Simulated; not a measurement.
Question: Method: scalar-relativistic Kohn-Sham, PBE, spin-polarised, spherical densities, finite nucleus; open shells are filled with parallel spins first (spin-orbit coupling, left out, can overturn this in heavy ions); Fermi nuclear charge, rms radius of each element as measured or else 0.836 A^(1/3) + 0.57 fm; computed with a radial shooting solver on a logarithmic mesh with Libxc functionals. Response by self-consistent Sternheimer equations with the Hartree and adiabatic LDA kernel, the relativistic mass of each level held fixed and spin-orbit coupling left out. For heavy and open-shell atoms this level of theory can miss by tens of per cent. Estimate the static dipole polarisabilities of Cf4+ ([Rn] 5f8) and Cf ([Rn] 5f10 7s2) and the C6 coefficients of the three pairs.

Answer: alpha = 5.876 and 127.1 bohr^3; C6 = 39.83 (Cf4+-Cf4+), 181.7 (Cf4+-Cf), 1862 (Cf-Cf) hartree bohr^6.

Time and hardware: of two timed runs behind this, the shorter took 2.4 s of wall time and the longer 6.4 s, on one thread (processor not recorded).
